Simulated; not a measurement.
Molecule: C2H9FO2, charge 0, multiplicity 1. 
Coordinates optimised at B3LYP-D3(BJ)/def2-TZVP:
```
O
H 1 0.9704
C 1 1.4254 2 109.16
H 3 1.0887 1 107.18 2 -177.92
H 3 1.0932 4 108.65 1 120.20
H 3 1.0938 4 108.93 5 118.78
F 2 2.0014 1 140.84 3 120.89
H 7 0.9709 2 84.29 1 4.93
O 8 1.5625 7 162.56 2 4.41
H 9 0.9805 8 92.93 7 -7.52
C 9 1.4285 10 109.63 1 -114.21
H 11 1.0883 9 107.28 10 175.40
H 11 1.0920 12 108.90 9 -119.77
H 11 1.0931 12 109.10 13 -119.29
```
Charge 0, spin multiplicity 1.

Parts of the frozen-core correlation energy in 6-31G (hartree). Frozen orbitals: 5; correlated occupied orbitals by spin: 18 and 18; virtual: 40 and 40. Spin-orbit coupling is left out. Non-relativistic.

```csv
term,value
reference (HF),-329.99764
MP2 opposite-spin,…
MP2 same-spin,…
CCSD correlation,…
(T),-0.00892
T1 diagnostic,0.009
largest doubles amplitude,0.037
```

### Question
Fill in the missing entries.

### Answer

- MP2 opposite-spin, value: -0.43516
- MP2 same-spin, value: -0.13106
- CCSD correlation, value: -0.60590
